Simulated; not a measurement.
Species: K III. Configuration: [Ne] 3s1 3p5 4s1 (not the ground configuration). All-electron calculation, scalar-relativistic Kohn-Sham, LDA (Slater exchange, Perdew-Wang correlation), spin-unpolarised, spherical densities, finite nucleus; Fermi nuclear charge, rms radius 3.4349 fm. Program: a radial shooting solver on a logarithmic mesh with Libxc functionals.

Normalised radial functions P(r) = r R(r), r in bohr:

| r | 2s | 3s | 4s |
|---|---|---|---|
| 0.008591 | 0.3434 | 0.1266 | 0.0510 |
| 0.01119 | 0.4236 | 0.1561 | 0.0629 |
| 0.01457 | 0.5139 | 0.1893 | 0.0762 |
| 0.01882 | 0.6068 | 0.2233 | 0.0900 |
| 0.0245 | 0.6990 | 0.2569 | 0.1035 |
| 0.0319 | 0.7718 | 0.2830 | 0.1139 |
| 0.04154 | 0.8011 | 0.2923 | 0.1176 |
| 0.05366 | 0.7573 | 0.2738 | 0.1100 |
| 0.06988 | 0.6026 | 0.2128 | 0.0852 |
| 0.09099 | 0.3072 | 0.0984 | 0.0388 |
| 0.1185 | -0.1329 | -0.0695 | -0.0292 |
| 0.153 | -0.6566 | -0.2633 | -0.1073 |
| 0.1993 | -1.1936 | -0.4451 | -0.1794 |
| 0.2595 | -1.5774 | -0.5308 | -0.2107 |
| 0.3379 | -1.6712 | -0.4403 | -0.1674 |
| 0.4365 | -1.4490 | -0.1505 | -0.0417 |
| 0.5684 | -1.0015 | 0.3006 | 0.1449 |
| 0.7401 | -0.5324 | 0.7486 | 0.3072 |
| 0.956 | -0.2132 | 0.9965 | 0.3393 |
| 1.245 | -0.0563 | 0.9544 | 0.1763 |
| 1.621 | -0.0091 | 0.6761 | -0.1470 |
| 2.111 | -0.0008 | 0.3489 | -0.4798 |
| 2.726 | 0.0000 | 0.1300 | -0.6462 |
| 3.55 | 0.0000 | 0.0305 | -0.5803 |
| 4.623 | 0.0000 | 0.0041 | -0.3529 |
| 6.019 | 0.0000 | 0.0003 | -0.1378 |
| 7.776 | 0.0000 | 0.0000 | -0.0333 |
| 10.12 | 0.0000 | 0.0000 | -0.0041 |

2s: eigenvalue -386.08 eV, 1 radial node at r = 0.110 bohr, <r> = 0.389 bohr, 90 % of the charge inside 0.606 bohr. 3s: eigenvalue -63.609 eV, 2 radial nodes at r = 0.107, 0.480 bohr, <r> = 1.21 bohr, 90 % of the charge inside 1.80 bohr. 4s: eigenvalue -16.856 eV, 3 radial nodes at r = 0.107, 0.465, 1.45 bohr, <r> = 3.17 bohr, 90 % of the charge inside 4.57 bohr.

The calculation behind this took 0.07 s (wall time) on one thread (processor not recorded).
